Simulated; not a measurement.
Consider the redistribution: `[CH3][Ti-]1([Cl])([Cl])[O]C=CC=[O+]1` + `O[SiH2]S[SiH2]F` → `[CH3][Ti-]1([F])([Cl])[O]C=CC=[O+]1` + `O[SiH2]S[SiH2]Cl`.

Computed with an electronic-structure code on PBE0-D4/def2-TZVP structures; ΔE is electronic, products minus reactants. CCSD(T)/CBS adds triple-zeta CCSD(T) − MP2 to the extrapolated MP2 energy (def2 sets, frozen cores). Functionals use def2-TZVPP. For Ti outer-core shells are correlated without core-valence functions, which leaves a few kJ/mol of doubt a bond. Scalar relativity is left out up to krypton. Each species was taken in one conformer, which may not be the lowest.

```csv
level,ΔE (eV)
ωB97M-V,0.08
MP2/def2-TZVPP,0.25
CCSD/def2-TZVPP,0.16
MP2/def2-QZVPP,0.27
```

(1) What does CCSD(T)/CBS give? (Best estimate.)

Largest T1 diagnostic among the species: 0.023, so the coupled-cluster value is less sure than usual.

Results:

(1) Computed: +0.21 eV. The listed levels differ from it by -0.13, 0.04, -0.05, 0.06 eV.

From PBE to PBE0 (25 % exact exchange), in def2-TZVPP and without D4, ΔE moves by +0.04 eV.

CCSD(T)/CBS has its own doubt, a few kJ/mol and more with outer-core shells, so smaller differences from it don't rank the levels.

Wall-clock times of runs on species here: PBE0-D4/def2-TZVP vibrational analysis (3 runs), 2.2 to 4.3 min each. They ran on 4 to 5 threads of AMD EPYC 7R13 or Arm Neoverse V1, plus one NVIDIA H100 GPU for 2 of the runs. Shared hosts and GPUs; development build.
